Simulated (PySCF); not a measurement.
AtF at PBE0

Computed with PBE0; PySCF, scalar-relativistic core potentials, basis sets At cc-pVTZ-PP with ECP60, F cc-pVTZ.

| Item | Value |
| --- | --- |
| state | ³Π (triplet), unpaired electrons σ ↑, π ↑, a second solution, started from another occupation |
| bond length | 0.2228 nm |
| harmonic wavenumber | 388 cm⁻¹ |
| force constant | 1.55 mdyn/Å |
| rotational constant Be | 0.1950 cm⁻¹ |
| anharmonicity ωexe | 3.12 cm⁻¹ |
| vibration–rotation constant αe | 0.00161 cm⁻¹ |
| energy of the minimum from ground-state At + F | -1.32 eV |
| bond order (Mayer) | 0.82 |
| dipole moment (positive dipole means At(−)F(+)) | -3.12 D |

These are scalar-relativistic numbers at best; spin–orbit coupling would shift them, the dissociation energy most.
